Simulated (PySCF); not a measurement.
PySCF job for C3H5GeNO, SMILES C=[CH][Ge@@H]1[N]=C[O]1, PBE/def2-TZVP. The structure is a stationary point at PBE0-D3(BJ)/def2-SVP. The structure was generated by enumeration; whether it is a known compound was not checked. Other conformers were not sampled.

```python
import numpy as np
from pyscf import gto, scf, dft, lo
from pyscf.data import radii
from pyscf.prop.polarizability import rks as pol

mol = gto.M(
    atom='''
    C    -2.40248361   -0.54439370   -0.22098294
    C    -1.71314409    0.58672196   -0.04023674
    Ge    0.17513734    0.50728730    0.29448346
    N     1.39452803    0.15841348   -1.10014552
    C     1.44735864   -1.02897055   -0.61478571
    O     0.69046034   -1.30537665    0.46674572
    H    -1.91054976   -1.52255801   -0.19060992
    H    -3.48344369   -0.53762249   -0.39874416
    H    -2.22238192    1.55688391   -0.06124332
    H     0.67270082    1.37958528    1.45642994
    H     2.06351517   -1.85550999   -1.00621788
    ''',
    basis='def2-TZVP',
    charge=0,
    spin=0,
    max_memory=1600,
    verbose=4,
)
mf = dft.RKS(mol, xc='pbe').density_fit(auxbasis='def2-universal-jkfit')
mf.grids.level = 3
mf.conv_tol = 1e-10
mf.max_cycle = 100
mf.kernel()
mf.analyze()

# [left out here: the lines that compute and print the populations, bond orders and multipoles]
```

Log of the run:

```
PySCF version 2.14.0

[INPUT] verbose = 4
[INPUT] num. atoms = 11
[INPUT] num. electrons = 70
[INPUT] charge = 0
[INPUT] spin (= nelec alpha-beta = 2S) = 0
[INPUT] symmetry False subgroup None
[INPUT] Mole.unit = angstrom
[INPUT] Symbol           X                Y                Z      unit          X                Y                Z       unit  Magmom
[INPUT]  1 C     -2.402483610000  -0.544393700000  -0.220982940000 AA   -4.540036041656  -1.028754996939  -0.417597234801 Bohr   0.0
[INPUT]  2 C     -1.713144090000   0.586721960000  -0.040236740000 AA   -3.237373142017   1.108743815668  -0.076036418745 Bohr   0.0
[INPUT]  3 Ge     0.175137340000   0.507287300000   0.294483460000 AA    0.330961606785   0.958634063470   0.556493087614 Bohr   0.0
[INPUT]  4 N      1.394528030000   0.158413480000  -1.100145520000 AA    2.635276049729   0.299358091639  -2.078973729967 Bohr   0.0
[INPUT]  5 C      1.447358640000  -1.028970550000  -0.614785710000 AA    2.735111433623  -1.944472529743  -1.161776617196 Bohr   0.0
[INPUT]  6 O      0.690460340000  -1.305376650000   0.466745720000 AA    1.304780942474  -2.466804357902   0.882021580613 Bohr   0.0
[INPUT]  7 H     -1.910549760000  -1.522558010000  -0.190609920000 AA   -3.610415793754  -2.877217647663  -0.360200545425 Bohr   0.0
[INPUT]  8 H     -3.483443690000  -0.537622490000  -0.398744160000 AA   -6.582754544444  -1.015959264507  -0.753517256170 Bohr   0.0
[INPUT]  9 H     -2.222381920000   1.556883910000  -0.061243320000 AA   -4.199693172985   2.942084197642  -0.115733101759 Bohr   0.0
[INPUT] 10 H      0.672700820000   1.379585280000   1.456429940000 AA    1.271220313570   2.607038344681   2.752253706217 Bohr   0.0
[INPUT] 11 H      2.063515170000  -1.855509990000  -1.006217880000 AA    3.899478525185  -3.506405702494  -1.901476214840 Bohr   0.0

nuclear repulsion = 441.137950779983
number of shells = 91
number of NR pGTOs = 370
number of NR cGTOs = 233
basis = def2-TZVP
ecp = {}


[settings echo left out]
[...]
MO #218 energy= 5.38176609728862   occ= 0
MO #219 energy= 5.48786526366934   occ= 0
MO #220 energy= 5.67718755159635   occ= 0
MO #221 energy= 5.91231141076427   occ= 0
MO #222 energy= 6.10931397789872   occ= 0
MO #223 energy= 6.25975674102285   occ= 0
MO #224 energy= 6.39296364781541   occ= 0
MO #225 energy= 6.59061850670468   occ= 0
MO #226 energy= 6.59821635400486   occ= 0
MO #227 energy= 6.78841500319049   occ= 0
MO #228 energy= 6.99438473867198   occ= 0
MO #229 energy= 21.6704285314113   occ= 0
MO #230 energy= 22.2381021294314   occ= 0
MO #231 energy= 22.4827272215971   occ= 0
MO #232 energy= 31.6850054764994   occ= 0
MO #233 energy= 43.3384665900542   occ= 0
 ** Mulliken pop on meta-lowdin orthogonal AOs  **
 ** Mulliken pop  **
pop of  0 C 1s            1.99985
pop of  0 C 2s            1.03465
pop of  0 C 3s            0.00362
pop of  0 C 4s            0.00064
pop of  0 C 5s            0.00006
pop of  0 C 2px           1.10709
pop of  0 C 2py           1.09808
pop of  0 C 2pz           0.93775
pop of  0 C 3px           0.00390
pop of  0 C 3py           0.00509
pop of  0 C 3pz           0.00172
pop of  0 C 4px           0.00073
pop of  0 C 4py           0.00071
pop of  0 C 4pz           0.00057
pop of  0 C 3dxy          0.00177
pop of  0 C 3dyz          0.00041
pop of  0 C 3dz^2         0.00190
pop of  0 C 3dxz          0.00035
pop of  0 C 3dx2-y2       0.00095
pop of  0 C 4dxy          0.00010
pop of  0 C 4dyz          0.00006
pop of  0 C 4dz^2         0.00006
pop of  0 C 4dxz          0.00005
pop of  0 C 4dx2-y2       0.00048
pop of  0 C 4f-3          0.00010
pop of  0 C 4f-2          0.00004
pop of  0 C 4f-1          0.00043
pop of  0 C 4f+0          0.00022
pop of  0 C 4f+1          0.00038
pop of  0 C 4f+2          0.00009
pop of  0 C 4f+3          0.00101
pop of  1 C 1s            1.99985
pop of  1 C 2s            1.05811
pop of  1 C 3s            0.00309
pop of  1 C 4s            0.00132
pop of  1 C 5s            0.00013
pop of  1 C 2px           1.11992
pop of  1 C 2py           1.10095
pop of  1 C 2pz           1.01717
pop of  1 C 3px           0.00305
pop of  1 C 3py           0.00327
pop of  1 C 3pz           0.00215
pop of  1 C 4px           0.00077
pop of  1 C 4py           0.00085
pop of  1 C 4pz           0.00047
pop of  1 C 3dxy          0.00090
pop of  1 C 3dyz          0.00049
pop of  1 C 3dz^2         0.00200
pop of  1 C 3dxz          0.00049
pop of  1 C 3dx2-y2       0.00104
pop of  1 C 4dxy          0.00038
pop of  1 C 4dyz          0.00006
pop of  1 C 4dz^2         0.00019
pop of  1 C 4dxz          0.00020
pop of  1 C 4dx2-y2       0.00036
pop of  1 C 4f-3          0.00009
pop of  1 C 4f-2          0.00006
pop of  1 C 4f-1          0.00048
pop of  1 C 4f+0          0.00029
pop of  1 C 4f+1          0.00037
pop of  1 C 4f+2          0.00008
pop of  1 C 4f+3          0.00096
pop of  2 Ge 1s           1.99998
pop of  2 Ge 2s           1.99965
pop of  2 Ge 3s           1.99889
pop of  2 Ge 4s           1.14459
pop of  2 Ge 5s           0.00703
pop of  2 Ge 6s           0.00109
pop of  2 Ge 2px          1.99995
pop of  2 Ge 2py          1.99995
pop of  2 Ge 2pz          1.99995
pop of  2 Ge 3px          1.99977
pop of  2 Ge 3py          1.99976
pop of  2 Ge 3pz          1.99979
pop of  2 Ge 4px          0.69757
pop of  2 Ge 4py          0.49984
pop of  2 Ge 4pz          0.69105
pop of  2 Ge 5px          0.01061
pop of  2 Ge 5py          0.01013
pop of  2 Ge 5pz          0.01135
pop of  2 Ge 6px          0.00019
pop of  2 Ge 6py          0.00020
pop of  2 Ge 6pz          0.00022
pop of  2 Ge 3dxy         1.99899
pop of  2 Ge 3dyz         1.99895
pop of  2 Ge 3dz^2        1.99898
pop of  2 Ge 3dxz         1.99870
pop of  2 Ge 3dx2-y2      1.99872
pop of  2 Ge 4dxy         0.00248
pop of  2 Ge 4dyz         0.00356
pop of  2 Ge 4dz^2        0.00475
pop of  2 Ge 4dxz         0.00404
pop of  2 Ge 4dx2-y2      0.00431
pop of  2 Ge 5dxy         0.00134
pop of  2 Ge 5dyz         0.00127
pop of  2 Ge 5dz^2        0.00229
pop of  2 Ge 5dxz         0.00136
pop of  2 Ge 5dx2-y2      0.00092
pop of  2 Ge 6dxy         0.00104
pop of  2 Ge 6dyz         0.00059
pop of  2 Ge 6dz^2        0.00061
pop of  2 Ge 6dxz         0.00045
pop of  2 Ge 6dx2-y2      0.00073
pop of  2 Ge 4f-3         0.00071
pop of  2 Ge 4f-2         0.00077
pop of  2 Ge 4f-1         0.00100
pop of  2 Ge 4f+0         0.00068
pop of  2 Ge 4f+1         0.00052
pop of  2 Ge 4f+2         0.00067
pop of  2 Ge 4f+3         0.00123
pop of  3 N 1s            1.99989
pop of  3 N 2s            1.53983
pop of  3 N 3s            0.00952
pop of  3 N 4s            0.00149
pop of  3 N 5s            0.00009
pop of  3 N 2px           1.27942
pop of  3 N 2py           1.25223
pop of  3 N 2pz           1.38972
pop of  3 N 3px           0.00634
pop of  3 N 3py           0.00359
pop of  3 N 3pz           0.00723
pop of  3 N 4px           0.00046
pop of  3 N 4py           0.00035
pop of  3 N 4pz           0.00072
pop of  3 N 3dxy          0.00149
pop of  3 N 3dyz          0.00373
pop of  3 N 3dz^2         0.00300
pop of  3 N 3dxz          0.00364
pop of  3 N 3dx2-y2       0.00233
pop of  3 N 4dxy          0.00009
pop of  3 N 4dyz          0.00022
pop of  3 N 4dz^2         0.00016
pop of  3 N 4dxz          0.00048
pop of  3 N 4dx2-y2       0.00012
pop of  3 N 4f-3          0.00029
pop of  3 N 4f-2          0.00009
pop of  3 N 4f-1          0.00008
pop of  3 N 4f+0          0.00015
pop of  3 N 4f+1          0.00011
pop of  3 N 4f+2          0.00015
pop of  3 N 4f+3          0.00007
pop of  4 C 1s            1.99986
pop of  4 C 2s            0.95526
pop of  4 C 3s            0.00658
pop of  4 C 4s            0.00089
pop of  4 C 5s            0.00012
pop of  4 C 2px           0.93063
pop of  4 C 2py           1.00639
pop of  4 C 2pz           0.86259
pop of  4 C 3px           0.00423
pop of  4 C 3py           0.01104
pop of  4 C 3pz           0.01167
pop of  4 C 4px           0.00052
pop of  4 C 4py           0.00169
pop of  4 C 4pz           0.00057
pop of  4 C 3dxy          0.00475
pop of  4 C 3dyz          0.00293
pop of  4 C 3dz^2         0.00494
pop of  4 C 3dxz          0.00326
pop of  4 C 3dx2-y2       0.00333
pop of  4 C 4dxy          0.00034
pop of  4 C 4dyz          0.00059
pop of  4 C 4dz^2         0.00009
pop of  4 C 4dxz          0.00024
pop of  4 C 4dx2-y2       0.00018
pop of  4 C 4f-3          0.00041
pop of  4 C 4f-2          0.00073
pop of  4 C 4f-1          0.00022
pop of  4 C 4f+0          0.00037
pop of  4 C 4f+1          0.00047
pop of  4 C 4f+2          0.00062
pop of  4 C 4f+3          0.00074
pop of  5 O 1s            1.99993
pop of  5 O 2s            1.70728
pop of  5 O 3s            0.00429
pop of  5 O 4s            0.00086
pop of  5 O 5s            0.00008
pop of  5 O 2px           1.59145
pop of  5 O 2py           1.65647
pop of  5 O 2pz           1.54609
pop of  5 O 3px           0.00438
pop of  5 O 3py           0.00368
pop of  5 O 3pz           0.00332
pop of  5 O 4px           0.00018
pop of  5 O 4py           0.00045
pop of  5 O 4pz           0.00019
pop of  5 O 3dxy          0.00158
pop of  5 O 3dyz          0.00257
pop of  5 O 3dz^2         0.00248
pop of  5 O 3dxz          0.00273
pop of  5 O 3dx2-y2       0.00193
pop of  5 O 4dxy          0.00016
pop of  5 O 4dyz          0.00027
pop of  5 O 4dz^2         0.00012
pop of  5 O 4dxz          0.00019
pop of  5 O 4dx2-y2       0.00023
pop of  5 O 4f-3          0.00002
pop of  5 O 4f-2          0.00009
pop of  5 O 4f-1          0.00002
pop of  5 O 4f+0          0.00005
pop of  5 O 4f+1          0.00024
pop of  5 O 4f+2          0.00010
pop of  5 O 4f+3          0.00004
pop of  6 H 1s            0.85520
pop of  6 H 2s            0.00563
pop of  6 H 3s            0.00305
pop of  6 H 2px           0.00022
pop of  6 H 2py           0.00064
pop of  6 H 2pz           0.00018
pop of  7 H 1s            0.86000
pop of  7 H 2s            0.00520
pop of  7 H 3s            0.00279
pop of  7 H 2px           0.00070
pop of  7 H 2py           0.00005
pop of  7 H 2pz           0.00019
pop of  8 H 1s            0.85601
pop of  8 H 2s            0.00483
pop of  8 H 3s            0.00273
pop of  8 H 2px           0.00024
pop of  8 H 2py           0.00049
pop of  8 H 2pz           0.00017
pop of  9 H 1s            1.03956
pop of  9 H 2s            0.00491
pop of  9 H 3s            0.00067
pop of  9 H 2px           0.00039
pop of  9 H 2py           0.00079
pop of  9 H 2pz           0.00142
pop of  10 H 1s           0.86409
pop of  10 H 2s           0.00650
pop of  10 H 3s           0.00340
pop of  10 H 2px          0.00044
pop of  10 H 2py          0.00066
pop of  10 H 2pz          0.00039
 [note: PySCF takes these on meta-Lowdin orbitals]
 ** Mulliken atomic charges  **
charge of    0C =     -0.20286
charge of    1C =     -0.31956
charge of    2Ge =      0.89876
charge of    3N =     -0.50708
charge of    4C =      0.18372
charge of    5O =     -0.53144
charge of    6H =      0.13509
charge of    7H =      0.13106
charge of    8H =      0.13552
charge of    9H =     -0.04774
charge of   10H =      0.12453
Dipole moment(X, Y, Z, Debye): -2.30325,  0.57945,  1.06169
Mulliken charges [-0.2142 -0.228   0.5009 -0.3373  0.1298 -0.3708  0.1444  0.1285  0.1267
  0.0158  0.1043] spin [0. 0. 0. 0. 0. 0. 0. 0. 0. 0. 0.]
lowdin charges [-0.1853 -0.3467  0.5498 -0.0909 -0.4599  0.0515  0.1332  0.1263  0.1414
 -0.0388  0.1195] spin [0. 0. 0. 0. 0. 0. 0. 0. 0. 0. 0.]
meta_lowdin charges [-0.2029 -0.3196  0.8988 -0.5071  0.1837 -0.5314  0.1351  0.1311  0.1355
 -0.0477  0.1245] spin [0. 0. 0. 0. 0. 0. 0. 0. 0. 0. 0.]
IAO charges [-0.2586 -0.401   1.0334 -0.5727  0.1827 -0.5561  0.1637  0.1613  0.1653
 -0.0742  0.1561] spin [0. 0. 0. 0. 0. 0. 0. 0. 0. 0. 0.]
bond order C1-C2: Mayer 1.927, Wiberg (Lowdin) 2.228
bond order C1-Ge3: Mayer 0.063, Wiberg (Lowdin) 0.270
bond order C2-Ge3: Mayer 0.920, Wiberg (Lowdin) 1.107
bond order Ge3-N4: Mayer 1.004, Wiberg (Lowdin) 1.116
bond order Ge3-C5: Mayer 0.099, Wiberg (Lowdin) 0.560
bond order N4-C5: Mayer 1.816, Wiberg (Lowdin) 2.317
bond order Ge3-O6: Mayer 0.777, Wiberg (Lowdin) 1.001
bond order N4-O6: Mayer 0.092, Wiberg (Lowdin) 0.271
bond order C5-O6: Mayer 1.176, Wiberg (Lowdin) 1.824
bond order C1-H7: Mayer 0.933, Wiberg (Lowdin) 0.880
bond order C2-H7: Mayer 0.010, Wiberg (Lowdin) 0.115
bond order C1-H8: Mayer 0.940, Wiberg (Lowdin) 0.886
bond order C2-H8: Mayer 0.010, Wiberg (Lowdin) 0.118
bond order C1-H9: Mayer 0.010, Wiberg (Lowdin) 0.115
bond order C2-H9: Mayer 0.928, Wiberg (Lowdin) 0.847
bond order Ge3-H10: Mayer 0.893, Wiberg (Lowdin) 0.899
bond order C5-H11: Mayer 0.936, Wiberg (Lowdin) 0.878
dipole / D [-2.3033  0.5795  1.0617] traceless quadrupole (Buckingham) / D A [[ 3.3659 -3.5089  3.7858]
 [-3.5089  3.3353  5.5672]
 [ 3.7858  5.5672 -6.7011]]
ESP charges [-0.2642 -0.3358  0.8744 -0.6936  0.4472 -0.5125  0.1713  0.1641  0.1708
 -0.1037  0.082 ]
Isotropic polarizability 71.1083361362
Polarizability anisotropy 25.5626492874
```

The calculation finished and met its thresholds.
